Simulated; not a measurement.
The gradient vanishes at this geometry of [WH5]+ (point group C2v).

```xyz
6

W      0.1715     0.0000     0.1785
H     -0.0434     0.0000     1.8552
H      1.7352     0.0000    -0.4637
H     -0.5486     1.3975    -0.3739
H     -1.1333     0.0000    -0.8221
H     -0.5486    -1.3975    -0.3740
```
Charge +1, spin multiplicity 1.

Problem. A frequency calculation with PBE0-D3(BJ)/def2-TZVP with def2 ECPs, restricted follows. What does it show?

Solution. Minimum. Harmonic wavenumbers (cm⁻¹): 264, 341, 686, 910, 934, 1029, 1064, 2079, 2090, 2138, 2142, 2167. The finite-difference Hessian keeps the D3 coordination weights fixed. Spin–orbit coupling is left out, which matters for heavy atoms.
